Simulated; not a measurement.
Computed with an electronic-structure code on PBE0-D4/def2-TZVP structures; ΔE is electronic, products minus reactants. CCSD(T)/CBS adds triple-zeta CCSD(T) − MP2 to the extrapolated MP2 energy (def2 sets, frozen cores). This one scheme is used for every species. DFT in def2-TZVPP. B3LYP here is the variant with VWN-RPA as its local correlation; programs differ in this. Each species was taken in one conformer, which may not be the lowest.

Reaction (ligand exchange at the Si–C bond): `O[SiH2]C[SiH2]F` + `N[SiH](F)F` → `O[SiH2]N[SiH](F)F` + `C[SiH2]F`

| level | ΔE (kJ/mol) | difference from CCSD(T)/CBS |
| --- | --- | --- |
| PBE-D4 | -63.1 | 5.9 |
| r2SCAN-D4 | -67.9 | 1.1 |
| PBE0-D4 | -64.6 | 4.4 |
| B3LYP-D4 | -70.4 | -1.4 |
| ωB97X-V | -67.9 | 1.1 |
| ωB97M-V | -68.1 | 0.9 |
| B2PLYP | -71.6 | -2.6 |
| PBE | -63.5 | 5.5 |
| r2SCAN | -68.0 | 1.0 |
| PBE0 | -64.9 | 4.1 |
| B3LYP | -71.0 | -2.0 |
| HF/def2-TZVPP | -77.1 | -8.1 |
| MP2/def2-TZVPP | -70.2 | -1.2 |
| SCS-MP2/def2-TZVPP | -72.0 | -3.0 |
| CCSD/def2-TZVPP | -70.6 | -1.6 |
| CCSD(T)/def2-TZVPP | -69.9 | -0.9 |
| HF/def2-QZVPP | -77.9 | -8.9 |
| MP2/def2-QZVPP | -69.9 | -0.9 |
| SCS-MP2/def2-QZVPP | -71.7 | -2.7 |
| HF/CBS(def2) | -78.0 | -9.0 |
| MP2/CBS(def2) | -69.3 | -0.3 |
| CCSD/CBS(def2) | -69.7 | -0.7 |
| CCSD(T)/CBS | -69.0 | 0 |

Largest T1 diagnostic among the species: 0.012.

In def2-TZVPP, CCSD(T) changes the Hartree–Fock value by +7.2 kJ/mol (the triples alone add +0.7 kJ/mol) and MP2 changes it by +6.9 kJ/mol.

CCSD(T)/CBS has its own doubt, a few kJ/mol and more with outer-core shells, so smaller differences from it don't rank the levels.

Wall times of runs on species here (7 to 12 atoms): PBE-D4/def2-TZVPP single point (4 runs), 1.4 to 2.8 s each; B97M-V/def2-TZVPP single point (3 runs), 3.7 to 6.5 s each; wB97M-V/def2-TZVPP single point (4 runs), 4.3 to 13 s each; PBE0-D4/def2-TZVP vibrational analysis (3 runs), 59 to 83 s each. They ran on 2 to 4 threads of various AMD EPYC and Arm Neoverse processors. The hosts were shared, and the program was a development build.
